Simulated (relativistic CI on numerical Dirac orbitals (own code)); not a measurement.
Np2+: q coefficients

These numbers are calculated, not measured: Dirac-Coulomb-Breit CI, separate exchange-only KLI orbitals for each configuration, valence Slater integrals scaled by 0.85, P86 correlation energy added to each configuration, derivatives by finite differences, QED left out (own radial code, finite nucleus).

Configurations in the expansion (outside the closed core [Rn]): 5f⁵, 5f⁴7s, 5f³7s². The list is cut by size and lacks configurations that can hold low levels.

With x = (α/α₀)² − 1 an excitation energy changes as ω = ω₀ + qx; K = 2q/ω₀ is the relative enhancement. Terms are leading LS components, so labels can repeat.

Lowest level 5f⁵ ⁶H°5/2.

```tsv
Level	ω₀ (cm⁻¹)	q (cm⁻¹)
5f⁴7s ⁶I7/2	1737.9	-74770
5f⁵ ⁶H°7/2	2092.1	1970
5f⁴7s ⁶I9/2	3182.3	-73760
5f⁵ ⁶H°9/2	4193.9	3494
5f⁵ ⁶F°3/2	5922.0	1136
5f⁵ ⁶F°1/2	5977.5	1725
5f⁴7s ⁶I11/2	6044.4	-71380
5f⁵ ⁶F°5/2	6166.2	463.4
5f⁵ ⁶H°11/2	6180.7	4491
5f⁴7s ⁴I9/2	6692.1	-70900
5f⁵ ⁶H°13/2	8010.6	5004
5f⁵ ⁶F°7/2	8030.7	2517
5f⁴7s ⁶I13/2	8855.0	-69700
```

Correlation outside the listed configurations is missing or only estimated: errors of thousands of cm⁻¹ between configurations and terms are usual at this charge. Rates and lifetimes follow the computed energies and can be off by large factors. The fine structure of a lone outer electron comes out too small, for d and f at times inverted, and misplaced configurations move strength between like terms.

(1) Which transition from the lowest level has the largest |K|?

Results:

(1) 5f⁴7s ⁶I7/2 at 1737.9 cm⁻¹, K = -86.1.
